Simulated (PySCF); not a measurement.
## Correlation energy of At⁴⁶⁺ (astatine, charge +46)

Starting occupation: [Kr] 4d3, 4d3/2 with m_j = -1/2, +1/2, +3/2. All numbers are calculated (PySCF 2.14, X2C-1e with screened-nucleus spin-orbit coupling, Gaussian nucleus, in an uncontracted even-tempered set (16 s from 6.3 bohr⁻², ratio 2.8; 14 p from 8.2 bohr⁻², ratio 2.8; 9 d from 8.2 bohr⁻², ratio 2.8; 3 f from 31 bohr⁻², ratio 3)). Frozen: [Ar] 3d10; 11 electrons correlated; the 90 highest virtual spinors left out.

MP2 pair energies summed by pair of shells (mhartree):

```csv
pair,energy,share (%)
4p3/2-4p3/2,-102.68,33.6
4d3/2-4p3/2,-70.69,23.2
4p1/2-4p3/2,-32.26,10.6
4d3/2-4d3/2,-23.88,7.8
4d3/2-4p1/2,-20.31,6.7
4p3/2-4s1/2,-17.77,5.8
4d3/2-4s1/2,-15.25,5.0
4p1/2-4s1/2,-9.19,3.0
4s1/2-4s1/2,-7.20,2.4
4p1/2-4p1/2,-6.00,2.0
```

Total MP2 correlation energy: -305.24 mhartree.

At this charge the one-electron X2C treatment keeps the bare 1/r₁₂, with no two-electron picture change or Breit term. The effect here is smaller than on the frozen 1s shell.

The PySCF run behind this took 0.95 s on one thread of Arm Neoverse V1. The host was shared with other jobs. Work shared with other runs, such as the integrals, isn't counted.
